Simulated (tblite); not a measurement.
Species: C₆H₁₁BFP.
Numbering: `[CH3:1][C:2]#[C:3]/[CH:4]=[CH:5]/[C@@H:6]([F:7])[BH2-:8][PH3+:9]` (hydrogens: H10, H11, H12 on C1; H13 on C4; H14 on C5; H15 on C6; H16, H17 on B8; H18, H19, H20 on P9)

Cartesian coordinates in Å at the GFN2-xTB level; atoms count from 1:
```xyz
20
C6H11BFP angstrom
C     -4.3795    0.3897   -1.0992
C     -3.0452   -0.0333   -0.7362
C     -1.9362   -0.3835   -0.4273
C     -0.6368   -0.8107   -0.0885
C     -0.0069   -0.4343    1.0254
C      1.3805   -0.8028    1.3906
F      1.8318   -1.8530    0.5400
B      2.4520    0.4418    1.1577
P      2.9676    0.0453   -0.6548
H     -4.3634    1.4209   -1.4534
H     -5.0401    0.3275   -0.2342
H     -4.7737   -0.2476   -1.8909
H     -0.1693   -1.4984   -0.7847
H     -0.4836    0.2389    1.7243
H      1.4077   -1.2232    2.4009
H      3.4336    0.3557    1.8239
H      1.9589    1.5228    1.1720
H      3.7491   -1.0576   -0.9151
H      3.6868    0.9773   -1.3870
H      1.9613   -0.1842   -1.5666
```

Calculated harmonic vibrations of the isolated species, GFN2-xTB (tblite), most abundant isotopes, no scaling. The method is semi-empirical: single wavenumbers can be off by several per cent or more. Modes of hydrogen on boron and phosphorus can be 10 to 20 % off. One conformer, not necessarily the lowest. The optimisation stopped once no atom felt more than 0.01 eV/Å.

Lowest wavenumbers of the output (negative numbers stand for imaginary wavenumbers):
```
mode    cm-1
  1     -41.8
  2      33.8
  3      74.6
  4      90.8
  5     105.9
  6     177.7
  7     205.5
  8     238.7
  9     264.8
 10     268.0
```

Q: Is this structure a minimum?

A: Not by this Hessian. 1 mode is imaginary beyond 20i (42i cm⁻¹), so at this level the point lies at or near a first-order saddle. The curvature is small, so loose convergence or finite differences may be the whole cause.

Q: Which atoms move in the imaginary mode?

A: 42i: H11 (methyl hydrogen) 33 %, H12 (methyl hydrogen) 33 %, H10 (methyl hydrogen) 32 %. These are shares of the mass-weighted motion.

Q: What is the remedy?

A: Step along that mode in both directions, optimise again with tighter thresholds and repeat the frequencies. The zero-point energy of this point (91.8 kcal/mol) counts the 53 real modes alone, and thermal corrections from it aren't those of a minimum.

Timing: the GFN2-xTB harmonic vibrations run behind this (20 atoms in its input) took 1.4 s on one thread of Arm Neoverse N1, with a peak memory of 0.19 GiB. The host was shared, so the time is rough.
